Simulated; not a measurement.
Values are calculated unless marked as measured or tabulated.
All-electron atom: Ac32+ in [Kr] 4d10 4f11. Level of theory: Dirac Kohn-Sham, BLYP, spin-unpolarised, spherical densities, finite nucleus; open shells fill j = l - 1/2 first; Fermi nuclear charge, rms radius 5.6697 fm (a radial shooting solver on a logarithmic mesh with Libxc functionals).

Normalised radial functions P(r) = r R(r) (large component), r in bohr:

r	4p1/2	4d3/2	4f5/2
0.00092	0.0408	0.0001	0.0000
0.00117	0.0513	0.0002	0.0000
0.001487	0.0647	0.0003	0.0000
0.001905	0.0829	0.0006	0.0000
0.002422	0.1061	0.0010	0.0000
0.003079	0.1366	0.0017	0.0000
0.003946	0.1783	0.0030	0.0000
0.005016	0.2312	0.0052	0.0000
0.006377	0.2996	0.0092	0.0001
0.008171	0.3888	0.0167	0.0002
0.01039	0.4936	0.0295	0.0005
0.01331	0.6164	0.0527	0.0011
0.01692	0.7360	0.0913	0.0025
0.02151	0.8300	0.1550	0.0056
0.02757	0.8547	0.2594	0.0127
0.03505	0.7499	0.4099	0.0277
0.04455	0.4639	0.6129	0.0582
0.05709	-0.0352	0.8589	0.1201
0.07258	-0.6288	1.0722	0.2298
0.09226	-1.1126	1.1507	0.4129
0.1182	-1.1744	0.9422	0.6983
0.1503	-0.5935	0.3660	1.0578
0.1911	0.4940	-0.5055	1.4378
0.2448	1.5983	-1.4038	1.7277
0.3113	2.0409	-1.8716	1.7752
0.3957	1.7040	-1.7404	1.5339
0.5071	0.9544	-1.1544	1.0622
0.6446	0.3610	-0.5451	0.5725
0.8195	0.0845	-0.1700	0.2212
1.05	0.0102	-0.0299	0.0531

4p1/2: eigenvalue -2026.3 eV, 2 radial nodes at r = 0.0562, 0.173 bohr, <r> = 0.329 bohr, 90 % of the charge inside 0.476 bohr. 4d3/2: eigenvalue -1589.9 eV, 1 radial node at r = 0.167 bohr, <r> = 0.356 bohr, 90 % of the charge inside 0.524 bohr. 4f5/2: eigenvalue -1247.1 eV, 0 radial nodes, <r> = 0.346 bohr, 90 % of the charge inside 0.528 bohr.

The calculation behind this took 0.13 s (wall time) on one thread (processor not recorded).
